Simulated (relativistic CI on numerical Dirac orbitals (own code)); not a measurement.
**Inner-shell lines of Tb⁴⁸⁺**

Computed by Dirac-Coulomb-Breit CI, orbitals from a KLI potential per configuration, a model potential for QED, unscaled Slater integrals (own radial code, finite nucleus).

CI space (outside the closed core 1s2 2s2): 2p6.3s2.3p5, 2p5.3s2.3p5.3d, 2p5.3s2.3p5.4s, 2p5.3s2.3p5.4d, 2p5.3s.3p6.4d, 2p5.3s.3p6.4s, 2p6.3s.3p6. Levels of other configurations are missing.

The table holds the strongest lines. The upper levels have an inner-shell vacancy. Auger decay, open to those above the ionisation limit, is not computed, and radiative decays to configurations outside the model are missing too. Absolute energies can be off by a few tenths of a per cent, so close lines can change order. LS names give the leading component, which can be well under half, for lower levels too. Brackets number the levels in order of energy.

| E (eV) | Upper | Lower | A (s⁻¹) | gA (s⁻¹) |
| --- | --- | --- | --- | --- |
| 6638.4 | 2p5.3s2.3p5.3d 2P_1/2 [24] | 2p6.3s2.3p5 2P°_3/2 [1] | 2.58e+14 | 5.15e+14 |
| 6641.3 | 2p5.3s2.3p5.3d 2D_5/2 [25] | 2p6.3s2.3p5 2P°_3/2 [1] | 7.82e+14 | 4.69e+15 |
| 6654.3 | 2p5.3s2.3p5.3d 2P_1/2 [44] | 2p6.3s2.3p5 2P°_1/2 [2] | 1.43e+15 | 2.86e+15 |
| 6654.7 | 2p5.3s2.3p5.3d 2D_5/2 [26] | 2p6.3s2.3p5 2P°_3/2 [1] | 2.96e+13 | 1.77e+14 |
| 6654.7 | 2p5.3s2.3p5.3d 2P_3/2 [27] | 2p6.3s2.3p5 2P°_3/2 [1] | 1.10e+15 | 4.40e+15 |
| 6656.6 | 2p5.3s2.3p5.3d 2D_3/2 [45] | 2p6.3s2.3p5 2P°_1/2 [2] | 1.41e+15 | 5.63e+15 |
| 6658.3 | 2p5.3s2.3p5.3d 2S_1/2 [28] | 2p6.3s2.3p5 2P°_3/2 [1] | 1.06e+15 | 2.12e+15 |
| 6659.2 | 2p5.3s2.3p5.3d 2P_3/2 [29] | 2p6.3s2.3p5 2P°_3/2 [1] | 2.82e+14 | 1.13e+15 |
| 6663.9 | 2p5.3s2.3p5.3d 2D_5/2 [30] | 2p6.3s2.3p5 2P°_3/2 [1] | 5.85e+14 | 3.51e+15 |
| 7340.3 | 2p5.3s2.3p5.3d 4P_1/2 [50] | 2p6.3s2.3p5 2P°_3/2 [1] | 8.26e+14 | 1.65e+15 |
| 7344.5 | 2p5.3s2.3p5.3d 2D_3/2 [62] | 2p6.3s2.3p5 2P°_1/2 [2] | 7.51e+14 | 3.00e+15 |
| 7348.4 | 2p5.3s2.3p5.3d 2D_5/2 [51] | 2p6.3s2.3p5 2P°_3/2 [1] | 8.61e+14 | 5.16e+15 |
| 7349.5 | 2p5.3s2.3p5.3d 2P_3/2 [52] | 2p6.3s2.3p5 2P°_3/2 [1] | 8.33e+14 | 3.33e+15 |
| 7366.6 | 2p5.3s2.3p5.3d 2P_1/2 [66] | 2p6.3s2.3p5 2P°_1/2 [2] | 8.41e+14 | 1.68e+15 |
| 7370.9 | 2p5.3s2.3p5.3d 2D_3/2 [67] | 2p6.3s2.3p5 2P°_1/2 [2] | 1.18e+14 | 4.71e+14 |
| 8469.6 | 2p5.3s2.3p5.4d 2D_5/2 [93] | 2p6.3s2.3p5 2P°_3/2 [1] | 1.62e+14 | 9.70e+14 |
| 8473.0 | 2p5.3s2.3p5.4d 2P_3/2 [98] | 2p6.3s2.3p5 2P°_3/2 [1] | 2.13e+14 | 8.51e+14 |
| 8473.6 | 2p5.3s2.3p5.4d 2S_1/2 [99] | 2p6.3s2.3p5 2P°_3/2 [1] | 3.49e+14 | 6.99e+14 |
| 8482.5 | 2p5.3s.3p6.4d 2P°_1/2 [139] | 2p6.3s.3p6 2S_1/2 [3] | 4.52e+14 | 9.04e+14 |
| 8485.9 | 2p5.3s.3p6.4d 2P°_3/2 [140] | 2p6.3s.3p6 2S_1/2 [3] | 4.29e+14 | 1.71e+15 |
| 8490.0 | 2p5.3s2.3p5.4d 2P_1/2 [103] | 2p6.3s2.3p5 2P°_3/2 [1] | 1.40e+14 | 2.79e+14 |
| 8492.3 | 2p5.3s2.3p5.4d 2D_3/2 [124] | 2p6.3s2.3p5 2P°_1/2 [2] | 4.93e+14 | 1.97e+15 |
| 8492.4 | 2p5.3s2.3p5.4d 2P_1/2 [125] | 2p6.3s2.3p5 2P°_1/2 [2] | 5.05e+14 | 1.01e+15 |
| 8494.8 | 2p5.3s2.3p5.4d 2D_5/2 [104] | 2p6.3s2.3p5 2P°_3/2 [1] | 2.41e+14 | 1.44e+15 |
| 8496.7 | 2p5.3s2.3p5.4d 2P_3/2 [105] | 2p6.3s2.3p5 2P°_3/2 [1] | 2.44e+14 | 9.75e+14 |
| 8509.4 | 2p5.3s2.3p5.4d 2D_5/2 [106] | 2p6.3s2.3p5 2P°_3/2 [1] | 6.75e+13 | 4.05e+14 |
| 9208.6 | 2p5.3s2.3p5.4d 2D_3/2 [167] | 2p6.3s2.3p5 2P°_1/2 [2] | 1.66e+14 | 6.63e+14 |
| 9212.2 | 2p5.3s2.3p5.4d 2P_1/2 [168] | 2p6.3s2.3p5 2P°_1/2 [2] | 2.95e+14 | 5.90e+14 |
| 9215.4 | 2p5.3s2.3p5.4d 4F_5/2 [151] | 2p6.3s2.3p5 2P°_3/2 [1] | 3.88e+13 | 2.33e+14 |
| 9217.1 | 2p5.3s.3p6.4d 2P°_3/2 [176] | 2p6.3s.3p6 2S_1/2 [3] | 2.68e+14 | 1.07e+15 |
| 9217.2 | 2p5.3s.3p6.4d 4D°_1/2 [177] | 2p6.3s.3p6 2S_1/2 [3] | 2.77e+14 | 5.54e+14 |
| 9219.6 | 2p5.3s2.3p5.4d 4P_1/2 [152] | 2p6.3s2.3p5 2P°_3/2 [1] | 2.67e+14 | 5.35e+14 |
| 9221.0 | 2p5.3s2.3p5.4d 2D_5/2 [153] | 2p6.3s2.3p5 2P°_3/2 [1] | 2.50e+14 | 1.50e+15 |
| 9222.5 | 2p5.3s2.3p5.4d 2P_3/2 [154] | 2p6.3s2.3p5 2P°_3/2 [1] | 2.84e+14 | 1.13e+15 |
| 9242.9 | 2p5.3s2.3p5.4d 2D_3/2 [172] | 2p6.3s2.3p5 2P°_1/2 [2] | 1.25e+14 | 5.01e+14 |

The run behind this took 0.54 s (wall time) on one thread (processor not recorded).
